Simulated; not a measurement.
Basis-set extrapolation for C3H8BCl (`CC(C)BCl`) (PBE0-D4/def2-TZVP geometry, frozen core). Multiplicity 1, RHF reference.

|  | def2-TZVPP | def2-QZVPP |
| --- | --- | --- |
| HF | -602.549923 | -602.569284 |
| MP2 correlation | -0.819820 | -0.878330 |
| CCSD(T) correlation | -0.914874 | not run |

Energies in hartree. Use E(X) = E(∞) + A·exp(−7.88·√X) for Hartree–Fock and E(X) = E(∞) + B·X^(−2.97) for correlation, with X = 3 and 4, and add CCSD(T) minus MP2 of the smaller set to the MP2 limit.

What is the CCSD(T) energy at the basis-set limit?

HF limit: -602.569284 + (-0.019361) × 0.13774 = -602.57195. MP2 limit: -0.878330 + (-0.058510) × 0.74074 = -0.92167. Higher-order term: -0.914874 − (-0.819820) = -0.09505. Total: -603.58867 hartree, 325.2 kJ/mol below CCSD(T)/def2-TZVPP.

Wall times of runs on this molecule (13 atoms): PBE0-D4/def2-TZVPP single point, 3.2 s; CCSD(T)/def2-TZVPP single point, 3.3 min. They ran on 4 threads of Arm Neoverse V1. The hosts were shared, so the times are rough. The program was a development build.
